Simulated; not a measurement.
## Ligand exchange: GaH2(CH3) + C3H8BCl → GaH2Cl + C4H11B

Species: GaH2(CH3), singlet; C3H8BCl `CC(C)BCl`, singlet; GaH2Cl `[Cl][GaH2]`, singlet; C4H11B `CBC(C)C`, singlet. The partners trade CH3 for Cl: Ga–CH3 and B–Cl bonds give way to Ga–Cl and B–CH3.

Shapes, held fixed at every level: PBE0-D4/def2-TZVP. Flexible molecules stand in one conformer, not always the lowest. Programs: an electronic-structure code. Electronic energies: no zero-point or thermal term.

```
               level                   kind  ΔE (kJ/mol)  less CCSD(T)/def2-TZVPP
         HF/def2-SVP           Hartree–Fock        -59.0                    -19.3
       HF/def2-TZVPP           Hartree–Fock        -61.0                    -21.3
r2SCAN-D4/def2-TZVPP               meta-GGA        -45.5                     -5.8
 BHLYP-D4/def2-TZVPP          global hybrid        -51.6                    -11.9
  PBE0-D4/def2-TZVPP          global hybrid        -44.4                     -4.7
        MP2/def2-SVP    perturbation theory        -37.7                     +2.0
       CCSD/def2-SVP  coupled cluster or CI        -42.1                     -2.4
  CCSD(T)/def2-TZVPP  coupled cluster or CI        -39.7                      0.0
```

The highest level, CCSD(T)/def2-TZVPP, gives ΔE = -39.7 kJ/mol; the levels span -61.0 to -37.7. The column of differences is taken from that level and isn't an error. No measured value is set beside it here. Relativity is left out for Ga. Outer-core shells of Ga are correlated in most correlated rows, in sets that cover them unevenly.

Run times: 23 timed runs behind this (inputs of 4 to 16 atoms) took 0.35 s to 4.8 min of wall time each (median 5.5 s), on 2 to 4 threads of Arm Neoverse V1 or Arm Neoverse V2 (where recorded), plus one NVIDIA H100 GPU for 2 of the runs. Some hosts and some GPUs were shared, so the times are rough. The program was a development build.
